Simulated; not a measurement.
Compare A (`F[SiH2]C[SiH2]F`) with its isomer B (`F[SiH2]C(F)[SiH3]`).

Program: an electronic-structure code. Geometries: PBE0-D4/def2-TZVP. ΔE: electronic, gas phase. CCSD(T)/CBS is the MP2 limit (def2-TZVPP, def2-QZVPP) plus CCSD(T) − MP2 in def2-TZVPP, frozen cores. Functionals use def2-TZVPP. B3LYP here is the variant with VWN-RPA as its local correlation; programs differ in this. One conformer a species, not always the lowest.

A:

```xyz
11

F    -1.2781    1.7235   -1.9766
Si   -0.4964    1.3919   -0.6184
C    -0.2310   -0.4414   -0.5062
Si    0.6674   -1.0652    0.9931
F     0.7894   -2.6597    0.9019
H    -1.3295    1.8832    0.5061
H     0.7951    2.1200   -0.6589
H     0.3276   -0.7595   -1.3946
H    -1.2118   -0.9303   -0.5433
H    -0.0762   -0.7459    2.2359
H     2.0436   -0.5166    1.0609
```

B:

```xyz
11

F    -1.0404    1.0455    1.8914
Si   -1.0518   -0.3825    1.1667
C    -0.4295   -0.1339   -0.5956
F    -0.5386   -1.3917   -1.2256
Si    1.3497    0.4978   -0.7682
H    -2.4406   -0.8985    1.1594
H    -0.1513   -1.2940    1.9105
H    -1.1005    0.5587   -1.1205
H     2.2738   -0.4196   -0.0554
H     1.7183    0.5670   -2.2045
H     1.4111    1.8511   -0.1582
```

**Question.** Which isomer does CCSD(T)/CBS put lower? Give the gap. (Estimate.)

**Answer.** The program gave: A, by 66.2 kcal/mol.

**Question.** Give E(B) − E(A) in kcal/mol with B3LYP-D4, PBE-D4, ωB97M-V, PBE0-D4, CCSD(T)/def2-TZVPP, B3LYP, CCSD/def2-TZVPP. (Estimate.)

**Answer.** Computed: B3LYP-D4 62.5, PBE-D4 60.2, ωB97M-V 64.2, PBE0-D4 63.0, CCSD(T)/def2-TZVPP 65.3, B3LYP 62.8, CCSD/def2-TZVPP 65.8. None reverses the order clearly.

Largest T1 diagnostic: 0.012.

From PBE to PBE0 (25 % exact exchange), in def2-TZVPP and without D4, E(B) − E(A) moves by +2.8 kcal/mol.

Wall-clock times of runs on species here (11 atoms): PBE-D4/def2-TZVPP single point (2 runs), 1.8 to 2.7 s each; B3LYP-D4/def2-TZVPP single point (2 runs), 3.4 to 5.5 s each; B97M-V/def2-TZVPP single point, 5.5 s; PBE0-D4/def2-TZVP relaxation (2 runs), 13 to 26 s each; MP2/def2-QZVPP single point (2 runs), 14 to 34 s each; CCSD(T)/def2-TZVPP single point (2 runs), 1.7 to 3.3 min each. They ran on 4 threads of AMD EPYC 9B14 or Arm Neoverse V1. The hosts were shared with other jobs. The program was a development build.
